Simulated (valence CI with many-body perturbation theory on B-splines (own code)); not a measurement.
## Mc³⁴⁺: calculated level list

Computed by relativistic CI+MBPT: three valence electrons over a frozen Dirac-Fock core [Xe] 4f14 5d10, a basis of 8 s, 8 p, 9 d, 9 f, 6 g, 3 h, 2 i functions for each j, with the one-electron correlation potential Σ1 (screened to all orders), the two-electron term Σ2, the three-electron term Σ3, Breit, model QED; selected single and double excitations, second order for the rest, scaled by the run's own slope (own B-spline code, finite nucleus).

No measured spectrum was set against this ion. As an estimate, large intervals hold to a few tenths of a per cent, small ones and those within an open d or f shell to about a per cent. The start configuration was taken from a lighter ion of the sequence.

Levels 1 to 45 of 62, with energies above the lowest level, (5f5/2^3) J=9/2. "Leading %" is the weight of the configuration and term that name the level; weights of strongly mixed levels are sums over their largest components and can fall short. In the jj column 3d3/2^4 stands for four electrons in 3d with j = 3/2.

```tsv
No.	Configuration	Term	J	E (cm⁻¹)	Leading %	Second component	g	Leading jj
1	5f3	4I°	9/2	0.0	59	33 % 5f3 2H°	0.815	5f5/2^3 (98 %)
2	5f3	2D°	3/2	28426	43	33 % 5f3 4F°	0.804	5f5/2^3 (98 %)
3	5f3	4G°	5/2	47650	42	36 % 5f3 2F°	0.804	5f5/2^3 (96 %)
4	5f3	4I°	11/2	78283	87	12 % 5f3 2H°	0.979	5f5/2^2 5f7/2 (99 %)
5	5f3	2G°	9/2	93891	35	30 % 5f3 4I°	0.997	5f5/2^2 5f7/2 (97 %)
6	5f3	4F°	5/2	103870	64	20 % 5f3 2D°	0.997	5f5/2^2 5f7/2 (99 %)
7	5f3	4S°	3/2	104520	36	32 % 5f3 4F°	1.267	5f5/2^2 5f7/2 (99 %)
8	5f3	2K°	13/2	105050	55	33 % 5f3 4I°	1.004	5f5/2^2 5f7/2 (94 %)
9	5f3	2G°	7/2	106440	52	25 % 5f3 4G°	0.988	5f5/2^2 5f7/2 (99 %)
10	5f3	4G°	7/2	118730	56	22 % 5f3 4F°	1.070	5f5/2^2 5f7/2 (97 %)
11	5f3	2L°	15/2	119530	47	41 % 5f3 2K°	1.020	5f5/2^2 5f7/2 (96 %)
12	5f3	4D°	5/2	126950	39	31 % 5f3 2D°	1.095	5f5/2^2 5f7/2 (98 %)
13	5f3	4D°	1/2	127520	65	35 % 5f3 2P°	0.230	5f5/2^2 5f7/2 (99 %)
14	5f3	4D°	3/2	127680	43	36 % 5f3 2D°	1.050	5f5/2^2 5f7/2 (97 %)
15	5f3	2I°	11/2	130020	44	42 % 5f3 2H°	1.039	5f5/2^2 5f7/2 (98 %)
16	5f3	2H°	9/2	140240	37	27 % 5f3 2G°	1.071	5f5/2^2 5f7/2 (90 %)
17	5f3	4I°	13/2	169420	66	30 % 5f3 2K°	1.050	5f5/2 5f7/2^2 (95 %)
18	5f3	4D°	7/2	181620	41	26 % 5f3 2F°	1.223	5f5/2^2 5f7/2 (68 %)
19	5f3	2H°	9/2	184310	41	33 % 5f3 4F°	1.074	5f5/2 5f7/2^2 (98 %)
20	5f3	4I°	15/2	189090	50	41 % 5f3 2L°	1.079	5f5/2 5f7/2^2 (90 %)
21	5f3	2H°	11/2	189820	65	18 % 5f3 4G°	1.097	5f5/2 5f7/2^2 (96 %)
22	5f3	2G°	7/2	190050	40	37 % 5f3 4F°	1.086	5f5/2 5f7/2^2 (88 %)
23	5f2 6s	4H	7/2	191350	82	16 % 5f2 6s 2G	0.706	5f5/2^2 6s (99 %)
24	5f3	4S°	3/2	192750	39	30 % 5f3 2D°	1.283	5f5/2 5f7/2^2 (98 %)
25	5f2 6s	4H	9/2	201740	43	35 % 5f2 6s 2H	0.982	5f5/2^2 6s (98 %)
26	5f3	2D°	5/2	202440	68	21 % 5f3 4F°	1.176	5f5/2 5f7/2^2 (98 %)
27	5f3	4G°	9/2	203070	45	34 % 5f3 2H°	1.099	5f5/2 5f7/2^2 (95 %)
28	5f3	2P°	1/2	209460	64	35 % 5f3 4D°	0.426	5f5/2 5f7/2^2 (99 %)
29	5f2 6s	4F	3/2	209880	72	25 % 5f2 6s 2D	0.528	5f5/2^2 6s (96 %)
30	5f3	2I°	11/2	210930	36	34 % 5f3 4G°	1.088	5f5/2 5f7/2^2 (97 %)
31	5f3	2I°	13/2	214130	85	14 % 5f3 2K°	1.053	5f5/2 5f7/2^2 (99 %)
32	5f2 6s	4F	5/2	217440	40	29 % 5f2 6s 2D	1.060	5f5/2^2 6s (97 %)
33	5f3	2D°	3/2	218010	46	40 % 5f3 4D°	1.004	5f5/2 5f7/2^2 (98 %)
34	5f3	2L°	17/2	218460	100		1.055	5f5/2 5f7/2^2 (100 %)
35	5f3	2F°	5/2	223280	49	29 % 5f3 4D°	0.978	5f5/2 5f7/2^2 (98 %)
36	5f3	2F°	7/2	232610	34	31 % 5f3 4D°	1.152	5f5/2 5f7/2^2 (81 %)
37	5f3	2G°	9/2	242150	75	19 % 5f3 2H°	1.076	5f5/2 5f7/2^2 (91 %)
38	5f3	2F°	7/2	251550	51	38 % 5f3 2G°	1.057	5f5/2 5f7/2^2 (92 %)
39	5f2 6s	4P	1/2	261810	60	26 % 5f2 6s 2S	2.208	5f5/2^2 6s (95 %)
40	5f3	2K°	15/2	267770	50	38 % 5f3 4I°	1.099	5f7/2^3 (94 %)
41	5f2 6s	4H	11/2	279600	84	15 % 5f2 6s 2H	1.122	5f5/2 5f7/2 6s (99 %)
42	5f3	2G°	9/2	280410	50	25 % 5f3 4F°	1.117	5f7/2^3 (94 %)
43	5f3	2F°	5/2	281650	49	38 % 5f3 2D°	1.021	5f5/2 5f7/2^2 (72 %)
44	5f2 6s	4H	9/2	282220	53	17 % 5f2 6s 2G	1.035	5f5/2 5f7/2 6s (98 %)
45	5f2 6s	4F	7/2	285400	82	12 % 5f2 6s 2G	1.163	5f5/2 5f7/2 6s (100 %)
```

Where two levels of one J and parity lie close, their mixing, g and order are uncertain.

The ionisation energy to 5f2 3H_4 of the next ion comes out as 1024.4 eV. All 62 levels together are meant to be complete up to 403910 cm⁻¹.

Time and hardware: the run behind this took 2.9 min on one thread of Intel Xeon at 2.3 GHz. The host was shared, so the time is rough.
